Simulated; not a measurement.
Final energies of [F5OSi2]+ in kcal/mol relative to the state "singlet", each level at its own relaxed geometry (unnamed code in def2-TZVP; open shells unrestricted; singlets unrestricted at PBE, unrestricted at r2SCAN, unrestricted at B3LYP (VWN5), unrestricted at PBE0). A few starts can't show that the lowest structure is among them.

The multiplicity alone is fixed; the levels may sit in different spatial states of the open shells.

The structure taken as zero, at PBE0/def2-TZVP:

```xyz
8

F      2.5250    -1.3695     0.0361
Si     1.7241    -0.1036    -0.2525
F      2.5232     1.0845    -0.7789
O      0.2158    -0.0317    -0.0280
Si    -1.4456     0.0835     0.2122
F     -1.6140     1.0960     1.3684
F     -1.9130    -1.3436     0.5775
F     -2.0154     0.5844    -1.1347
```
Charge +1, spin multiplicity 1.

Some of these ends are very flat (a mode under 20 cm⁻¹), so their symmetry is not resolved and earns no star.

```json
[
 {"state": "singlet", "ends at PBE0 as": "bonds of the start (C1)", "PBE": "0.0", "r2SCAN": "0.0", "B3LYP (VWN5)": "0.0", "PBE0": "0.0"},
 {"state": "triplet", "ends at PBE0 as": "bonds of the start (C1)", "PBE": "90.6", "r2SCAN": "93.2", "B3LYP (VWN5)": "97.2", "PBE0": "97.0"}
]
```
